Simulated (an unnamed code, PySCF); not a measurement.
Energy difference R1 → P1, each structure at its B3LYP-D3(BJ)/def2-TZVP stationary point, reached from a drawn start; harmonic modes at that level show minima.
R1, AlBFH5O (SMILES B[O][AlH2-][FH+]) (charge 0, multiplicity 1):
```xyz
9

Al     0.9549     0.3826    -0.5527
O     -0.7045     0.0485    -0.4119
B     -1.9719    -0.3049    -0.2079
H      1.4345     1.7366     0.1207
H      1.7600    -0.3818    -1.6621
H     -2.2451    -1.0694     0.6806
H     -2.8391     0.1432    -0.9089
F      1.6895    -0.6230     1.1784
H      1.9215     0.0685     1.7637
```
P1, AlBFH5O (SMILES BO.[F][AlH2]) (charge 0, multiplicity 1):
```xyz
9

Al    -1.6215    -0.0342    -0.0641
F     -0.6761     0.8922    -1.1118
H     -2.3748     0.7597     1.0640
H     -1.9678    -1.4893    -0.5419
O      1.7173    -0.7420    -0.4018
B      1.0161     0.1270     0.3384
H      2.5045    -0.3707    -0.8147
H      1.3486     1.2301     0.6179
H      0.0537    -0.3729     0.9140
```

P less R. No zero-point or thermal terms. One arrangement of each flexible species, with no search for the lowest. No counterpoise correction.

Frozen-core correlation throughout.

Codes used: the unnamed code with Gaussian orbitals; PySCF for the D3/D4 terms. No computed number here is a measurement.

Problem. Predict the reaction energy from HF/aug-cc-pV(D+d)Z.

Solution. -10.3 kcal/mol

Problem. Estimate the reaction energy that B2PLYP-D3(BJ)/def2-TZVPPD returns for this input.

Solution. -9.7 kcal/mol

Problem. What is the computed reaction energy (CCSD/aug-cc-pV(D+d)Z)?

Solution. -12.3 kcal/mol
